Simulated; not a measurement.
Relaxing a trial structure of CH4BeGeSi

The starting geometry of this gas-phase singlet was optimised with GFN2-xTB.

```xyz
8

C     0.7596    0.6560    0.4136
Be   -0.8137    0.8248   -0.2018
Ge   -0.1549   -1.3789    0.0956
Si    2.1870    0.0234   -0.4611
H    -1.9745    1.1804   -0.6012
H     0.4178   -1.4493   -1.4429
H     1.1435   -2.2014    0.6133
H     0.9360    0.8771    1.4661
```

Question: Where would you expect an optimisation with B3LYP-D3(BJ)/def2-SVP to take it?

Answer: It rearranges, giving a structure with H6 bridging Ge3 and Si4, H7 bridging Ge3 and Si4, given below by its coordinates. Distances that change by over a tenth: Ge3–H6 (1.64 → 1.86 Å), Ge3–H7 (1.62 → 1.85 Å). Contacts that open: Be2–Ge3 (2.32 → 3.18 Å). Contacts that close: C1–Ge3 (2.25 → 2.03 Å), Ge3–Si4 (2.79 → 2.49 Å), Si4–H6 (2.50 → 1.71 Å), Si4–H7 (2.68 → 1.72 Å).

The energy falls by 0.76 eV over 20 steps:

| step | E − E(last) (eV) |
| --- | --- |
| 1 | 0.762 |
| 3 | 0.366 |
| 5 | 0.294 |
| 7 | 0.259 |
| 9 | 0.252 |
| 12 | 0.160 |
| 14 | 0.058 |
| 16 | 0.007 |
| 18 | 0.000 |
| 20 | 0.000 |

Final geometry (Å):

```xyz
8

C     0.2533    0.2158    0.4282
Be   -0.9203    1.1909   -0.1846
Ge    0.0256   -1.8029    0.3396
Si    1.8193   -0.3316   -0.5582
H    -1.8772    1.9676   -0.6865
H     0.8049   -1.4777   -1.3182
H     1.8785   -1.7527    0.4023
H     0.5167    0.5229    1.4590
```

Frequencies at the end are all real (lowest 134 cm⁻¹). Run with an electronic-structure code, 35 s on 2 threads of Arm Neoverse V2, with other jobs on the host.
